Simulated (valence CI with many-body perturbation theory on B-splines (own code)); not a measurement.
**E1 transitions of Og⁸⁷⁺**

Computed by valence CI with perturbative core correlation (CI+MBPT): three valence electrons over a frozen Dirac-Fock core [Ar] 3d10, radial functions for each j: 11 s, 11 p, 10 d, 8 f, 5 g, 2 h, with the one-electron correlation potential Σ1 (screened to all orders), the two-electron term Σ2, the three-electron term Σ3, Breit, model QED; selected single and double excitations, second order for the rest, scaled by the run's own slope (own B-spline code, finite nucleus).

No measured spectrum was set against this ion. As an estimate, large intervals hold to a few tenths of a per cent, small ones and those within an open d or f shell to about a per cent. The list stops below the first excitations out of the core. The start configuration was taken from a lighter ion of the sequence.

Lines 1 to 50 of 512 in falling wavelength, among levels below 256.73 Ry, chosen from the strongest by gf and those to the six lowest levels. Wavelengths and rates use the calculated energies. Electric multipoles are in the length gauge, E1 and E2 with the static RPA response of the core. Weak lines are less certain than strong ones. Lines between different terms over intervals too small for the method are left out, as are lines whose strength nearly cancels. The highest levels of a list are the least certain.

Levels are named by their leading jj configuration (3d3/2^4 stands for four electrons in 3d with j = 3/2), which in mixed levels can hold well under half, so a name can repeat and another be missing. Letters in brackets count levels of one name in rising energy.

```csv
λ vac (Å),Upper,Lower,A (s⁻¹),S (a.u.) with core polarisation,S without
3144,(4s 4p1/2 4d3/2) J=3/2 [b],(4s^2 4d5/2) J=5/2,2.92e+03,1.79e-04,1.87e-04
1524,(4p1/2 4p3/2 4d3/2) J=5/2 [b],(4s 4p3/2 4d5/2) J=7/2 [b],6.93e+03,7.27e-05,7.57e-05
1303,(4s 4p1/2 4d5/2) J=5/2 [b],(4p1/2^2 4d3/2) J=3/2,2.23e+04,1.46e-04,1.52e-04
918.1,(4s 4p3/2 4d5/2) J=5/2 [b],(4p1/2 4p3/2 4d3/2) J=5/2 [b],2.21e+04,5.06e-05,5.27e-05
826.1,(4s 4p3/2 4d5/2) J=5/2 [b],(4p1/2 4p3/2 4d3/2) J=3/2 [b],5.93e+04,9.89e-05,1.03e-04
716.4,(4p1/2 4p3/2 4d3/2) J=3/2 [b],(4s 4p3/2 4d5/2) J=3/2 [a],1.03e+05,7.48e-05,7.80e-05
597.0,(4p1/2 4p3/2 4d3/2) J=1/2 [b],(4s 4p3/2 4d5/2) J=3/2 [a],2.55e+05,5.37e-05,5.59e-05
564.2,(4p1/2 4p3/2 4d3/2) J=5/2 [b],(4s 4p3/2 4d5/2) J=7/2 [a],3.12e+05,1.66e-04,1.73e-04
421.5,(4p1/2 4p3/2 4d3/2) J=3/2 [b],(4s 4p3/2 4d5/2) J=5/2 [a],3.07e+05,4.54e-05,4.74e-05
401.0,(4p1/2 4p3/2 4d3/2) J=5/2 [b],(4s 4p3/2 4d5/2) J=5/2 [a],1.08e+05,2.06e-05,2.14e-05
105.6,(4s^2 4f5/2) J=5/2,(4p1/2^2 4d3/2) J=3/2,1.21e+06,4.23e-06,4.41e-06
105.1,(4s 4p1/2 4f5/2) J=5/2 [a],(4s^2 4f7/2) J=7/2,1.18e+07,4.07e-05,4.26e-05
103.9,(4p1/2^2 4d5/2) J=5/2,(4s^2 4f5/2) J=5/2,4.92e+06,1.63e-05,1.72e-05
103.0,(4p1/2^2 4p3/2) J=3/2,(4s^2 4d3/2) J=3/2,3.74e+07,8.07e-05,8.50e-05
92.76,(4s 4p1/2 4f5/2) J=7/2,(4s^2 4f7/2) J=7/2,1.01e+07,3.19e-05,3.40e-05
86.59,(4s 4p1/2 4f5/2) J=5/2 [b],(4s^2 4f7/2) J=7/2,2.12e+08,4.08e-04,4.25e-04
82.28,(4p1/2^2 4f5/2) J=5/2,(4s 4p1/2 4f7/2) J=5/2,1.23e+07,2.03e-05,2.19e-05
80.69,(4p1/2^2 4f5/2) J=5/2,(4s 4p1/2 4f7/2) J=7/2 [b],2.35e+08,3.65e-04,3.81e-04
71.21,(4p1/2^2 4f5/2) J=5/2,(4s 4p1/2 4f7/2) J=7/2 [a],1.20e+08,1.29e-04,1.35e-04
70.21,(4s 4p1/2 4d3/2) J=3/2 [a],(4s^2 4d3/2) J=3/2,5.65e+09,3.86e-03,4.06e-03
69.43,(4p1/2 4p3/2 4d3/2) J=5/2 [a],(4s 4p3/2 4d3/2) J=5/2 [b],5.83e+08,5.78e-04,6.11e-04
69.14,(4p1/2 4p3/2 4d3/2) J=3/2 [a],(4s 4p3/2 4d3/2) J=1/2 [b],6.53e+09,4.26e-03,4.48e-03
68.83,(4p1/2 4p3/2 4d3/2) J=1/2 [a],(4s 4p3/2 4d3/2) J=1/2 [b],5.11e+09,1.65e-03,1.73e-03
67.69,(4p1/2 4p3/2 4d3/2) J=3/2 [a],(4s 4p3/2 4d3/2) J=5/2 [b],3.11e+09,1.90e-03,2.00e-03
67.34,(4p1/2 4p3/2 4d3/2) J=5/2 [a],(4s 4p3/2 4d3/2) J=3/2 [b],1.19e+10,1.08e-02,1.13e-02
65.69,(4p1/2 4p3/2 4d3/2) J=3/2 [a],(4s 4p3/2 4d3/2) J=3/2 [b],1.31e+09,7.35e-04,7.74e-04
65.41,(4p1/2 4p3/2 4d3/2) J=1/2 [a],(4s 4p3/2 4d3/2) J=3/2 [b],8.50e+09,2.35e-03,2.47e-03
64.93,(4p1/2 4p3/2 4d3/2) J=7/2,(4s 4p3/2 4d3/2) J=5/2 [b],2.42e+10,2.62e-02,2.75e-02
64.76,(4s 4p1/2 4f5/2) J=5/2 [a],(4s^2 4f5/2) J=5/2,5.73e+09,4.61e-03,4.83e-03
64.10,(4s 4p1/2 4p3/2) J=3/2 [a],(4s^2 4p3/2) J=3/2,7.62e+09,3.96e-03,4.16e-03
63.80,(4s 4p1/2 4d3/2) J=5/2,(4s^2 4d3/2) J=3/2,4.21e+10,3.24e-02,3.40e-02
63.60,(4s 4p1/2 4d5/2) J=5/2 [a],(4s^2 4d5/2) J=5/2,5.59e+09,4.26e-03,4.48e-03
63.37,(4s 4p1/2 4f7/2) J=7/2 [a],(4s^2 4f7/2) J=7/2,3.42e+09,3.44e-03,3.61e-03
60.62,(4p1/2 4p3/2^2) J=3/2,(4s 4p3/2^2) J=3/2,1.31e+10,5.76e-03,6.06e-03
60.04,(4p1/2 4p3/2 4d3/2) J=5/2 [a],(4s 4p3/2 4d3/2) J=7/2,4.31e+09,2.76e-03,2.90e-03
59.93,(4p1/2^2 4d3/2) J=3/2,(4s 4p1/2 4d3/2) J=3/2 [b],4.00e+10,1.70e-02,1.78e-02
59.86,(4s 4p1/2 4f5/2) J=7/2,(4s^2 4f5/2) J=5/2,6.11e+10,5.17e-02,5.42e-02
59.79,(4p1/2 4p3/2^2) J=5/2,(4s 4p3/2^2) J=3/2,3.75e+10,2.37e-02,2.49e-02
59.28,(4p1/2 4p3/2^2) J=3/2,(4s 4p3/2^2) J=1/2,1.81e+08,7.46e-05,7.72e-05
59.10,(4s 4p1/2 4d5/2) J=7/2,(4s^2 4d5/2) J=5/2,5.64e+10,4.60e-02,4.82e-02
58.79,(4s 4p1/2 4p3/2) J=5/2,(4s^2 4p3/2) J=3/2,5.19e+10,3.12e-02,3.28e-02
58.67,(4s 4p1/2 4f7/2) J=9/2,(4s^2 4f7/2) J=7/2,7.61e+10,7.58e-02,7.94e-02
58.46,(4p1/2^2 4d3/2) J=3/2,(4s 4p1/2 4d3/2) J=1/2,3.63e+10,1.43e-02,1.50e-02
58.42,(4p1/2 4p3/2 4d3/2) J=3/2 [b],(4s 4p3/2 4d3/2) J=1/2 [b],8.33e+09,3.28e-03,3.44e-03
57.84,(4p1/2 4p3/2 4d3/2) J=5/2 [a],(4s 4p3/2 4d3/2) J=5/2 [a],3.76e+10,2.15e-02,2.26e-02
57.48,(4p1/2 4p3/2 4d3/2) J=1/2 [b],(4s 4p3/2 4d3/2) J=1/2 [b],3.07e+10,5.76e-03,6.05e-03
57.47,(4p1/2 4p3/2 4d3/2) J=5/2 [a],(4s 4p3/2 4d3/2) J=3/2 [a],2.54e+10,1.43e-02,1.50e-02
57.38,(4p1/2 4p3/2 4d3/2) J=3/2 [b],(4s 4p3/2 4d3/2) J=5/2 [b],9.52e+09,3.55e-03,3.73e-03
57.37,(4s 4p1/2 4f7/2) J=7/2 [b],(4s^2 4f7/2) J=7/2,5.84e+10,4.35e-02,4.57e-02
57.23,(4s 4p1/2 4f5/2) J=5/2 [b],(4s^2 4f5/2) J=5/2,5.71e+10,3.17e-02,3.32e-02
```

The calculation behind this took 52 s on one thread of Intel Xeon Platinum 8488C (Sapphire Rapids). The host was shared with other jobs.
